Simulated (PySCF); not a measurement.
H₄AlFO₂Si, singlet, at a GFN2-xTB geometry (such geometries of metal compounds can be far from the true shape); PBE/6-31G, COSMO(methanol) (PySCF).

The PySCF input:
```python
from pyscf import gto, scf, dft, solvent

mol = gto.M(
    atom='''
Si   -1.468325    0.064231   -0.102279
F    -1.781279   -1.365417   -0.802784
Al    0.903171    0.276965    0.210098
O     1.291033    1.682144    0.984751
O     1.878605   -0.931230   -0.344106
H    -2.144332    0.979430   -1.034484
H    -2.329881   -0.020731    1.086846
H     1.566835    2.473077    1.425781
H     2.397108   -1.650122   -0.677606
''',
    basis='6-31g',
    charge=0,
    spin=0,
    verbose=4,
)

mf = dft.RKS(mol)
mf.xc = 'pbe'
mf = mf.PCM()
mf.with_solvent.method = 'COSMO'
mf.with_solvent.eps = 32.613
mf.kernel()
```

The log (banner, timings and long lists left out):

```
PySCF version 2.14.0

[INPUT] verbose = 4
[INPUT] num. atoms = 9
[INPUT] num. electrons = 56
[INPUT] charge = 0
[INPUT] spin (= nelec alpha-beta = 2S) = 0
[INPUT] symmetry False subgroup None
[INPUT] Mole.unit = angstrom
[INPUT] Symbol           X                Y                Z      unit          X                Y                Z       unit  Magmom
[...]
nuclear repulsion = 275.684667386025
number of shells = 37
number of NR pGTOs = 174
number of NR cGTOs = 61
basis = 6-31g
ecp = {}

******** <class 'pyscf.solvent._attach_solvent.PCMRKS'> ********
method = PCMRKS
initial guess = minao
damping factor = 0
level_shift factor = 0
DIIS = <class 'pyscf.scf.diis.CDIIS'>
diis_start_cycle = 1
diis_space = 8
diis_damp = 0
SCF conv_tol = 1e-09
SCF conv_tol_grad = None
SCF max_cycles = 50
direct_scf = True
direct_scf_tol = 1e-13
XC library pyscf.dft.libxc version 7.1.2
    S. Lehtola, C. Steigemann, M. J. T. Oliveira, and M. A. L. Marques,  SoftwareX 7, 1–5 (2018)
XC functionals = pbe
    J. P. Perdew, K. Burke, and M. Ernzerhof,  Phys. Rev. Lett. 77, 3865 (1996)
    J. P. Perdew, K. Burke, and M. Ernzerhof,  Phys. Rev. Lett. 78, 1396 (1997)
    J. P. Perdew, K. Burke, and M. Ernzerhof,  Phys. Rev. Lett. 77, 3865 (1996)
    J. P. Perdew, K. Burke, and M. Ernzerhof,  Phys. Rev. Lett. 78, 1396 (1997)
radial grids:
    Treutler-Ahlrichs [JCP 102, 346 (1995); DOI:10.1063/1.469408] (M4) radial grids

becke partition: Becke, JCP 88, 2547 (1988); DOI:10.1063/1.454033
pruning grids: <function nwchem_prune>
grids dens level: 3
symmetrized grids: False
atomic radii adjust function: <function treutler_atomic_radii_adjust>
small_rho_cutoff = 0
******** <class 'pyscf.solvent.pcm.PCM'> (In testing) ********

WARN: PCM is an experimental feature. It is still in testing.
Features and APIs may be changed in the future.

lebedev_order = 29 (302 grids per sphere)
eps = 32.613
frozen = False
Set gradient conv threshold to 3.16228e-05
Initial guess from minao.
tot grids = 120024
PCM E_diel = -0.000690442541638564
Solvent Energy = -0.000690442541638564
init E= -784.425002144607
[...]
PCM E_diel = -0.023237564280988
Solvent Energy = -0.023237564280988
cycle= 1 E= -783.708724753961  delta_E= 0.716  |g|= 1.38  |ddm|= 2.77
[...]
PCM E_diel = -0.0997518037972104
Solvent Energy = -0.0997518037972104
cycle= 2 E= -781.625543869921  delta_E= 2.08  |g|= 3.26  |ddm|= 5.11
[...]
PCM E_diel = -0.0146730489290282
Solvent Energy = -0.0146730489290282
cycle= 3 E= -784.049046024002  delta_E= -2.42  |g|= 0.257  |ddm|= 4.53
[...]
PCM E_diel = -0.0169246205959231
Solvent Energy = -0.0169246205959231
cycle= 4 E= -784.054727880716  delta_E= -0.00568  |g|= 0.254  |ddm|= 0.535
[...]
PCM E_diel = -0.0152923200435302
Solvent Energy = -0.0152923200435302
cycle= 5 E= -784.065308052399  delta_E= -0.0106  |g|= 0.0283  |ddm|= 0.213
[...]
PCM E_diel = -0.0152308435180858
Solvent Energy = -0.0152308435180858
cycle= 6 E= -784.065539909652  delta_E= -0.000232  |g|= 0.0133  |ddm|= 0.0537
[...]
PCM E_diel = -0.0152703170031458
Solvent Energy = -0.0152703170031458
cycle= 7 E= -784.065571422662  delta_E= -3.15e-05  |g|= 0.00569  |ddm|= 0.0147
[...]
PCM E_diel = -0.0152621822956429
Solvent Energy = -0.0152621822956429
cycle= 8 E= -784.065578257404  delta_E= -6.83e-06  |g|= 0.000847  |ddm|= 0.0058
[...]
PCM E_diel = -0.0152608303596136
Solvent Energy = -0.0152608303596136
cycle= 9 E= -784.065578443113  delta_E= -1.86e-07  |g|= 0.000119  |ddm|= 0.0011
[...]
PCM E_diel = -0.0152616831509493
Solvent Energy = -0.0152616831509493
cycle= 10 E= -784.065578446034  delta_E= -2.92e-09  |g|= 3.08e-05  |ddm|= 0.000192
[...]
PCM E_diel = -0.0152616041168613
Solvent Energy = -0.0152616041168613
cycle= 11 E= -784.065578446431  delta_E= -3.97e-10  |g|= 3.69e-06  |ddm|= 6.66e-05
[...]
PCM E_diel = -0.0152615007534887
Solvent Energy = -0.0152615007534887
Extra cycle  E= -784.065578446424  delta_E= 7.28e-12  |g|= 6.53e-06  |ddm|= 1.32e-05
converged SCF energy = -784.065578446424
```
